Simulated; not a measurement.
C$_{3}$H$_{7}$B (`C=CBC`). Total charge 0; spin multiplicity 1. Geometry: relaxed with PBE0-D4/def2-TZVP. It is one conformer, not always the lowest.

```xyz
11

C    -0.157    1.292   -1.645
C    -0.073    0.882   -0.376
B     0.028   -0.619   -0.027
C     0.140   -1.117    1.448
H    -0.225    2.340   -1.925
H    -0.159    0.573   -2.459
H    -0.074    1.644    0.404
H     0.017   -1.390   -0.950
H    -0.718   -0.752    2.028
H     0.207   -2.197    1.574
H     1.014   -0.657    1.928
```

(1) What is the dipole moment at PBE/def2-TZVPP? (An estimate is asked.)

(2) And with r2SCAN, B3LYP, ωB97M-V? (An estimate is asked.)

(3) Give the Mulliken charges with PBE, r2SCAN, B3LYP in def2-TZVPP. (Estimate.)

## Answers

(1) Computed: 0.80 D, with components (-0.03, 0.80, 0.06) D in this frame, pointing from negative to positive charge.

(2) The calculation gave: r2SCAN 0.78 D, B3LYP 0.76 D, ωB97M-V 0.74 D.

(3) Computed: 
```
atom    PBE  r2SCAN  B3LYP
  C1  -0.13   -0.08  -0.15
  C2  -0.15   -0.19  -0.17
  B3   0.04    0.12   0.05
  C4  -0.35   -0.25  -0.33
  H5   0.10    0.08   0.11
  H6   0.10    0.08   0.11
  H7   0.08    0.06   0.09
  H8  -0.01   -0.02   0.00
  H9   0.10    0.07   0.10
 H10   0.11    0.07   0.10
 H11   0.10    0.07   0.10
```

B3LYP here is the variant with VWN-RPA as its local correlation; programs differ in this.

Wall times of runs on this molecule (11 atoms): PBE0-D4/def2-TZVPP single point, 2.4 s; B97M-V/def2-TZVPP single point, 7 s; wB97M-V/def2-TZVPP single point, 8.5 s; PBE0-D4/def2-TZVP relaxation, 17 s; PBE0-D4/def2-TZVP vibrational analysis, 1.9 min. They ran on 2 threads (processor not recorded). The program was a development build.
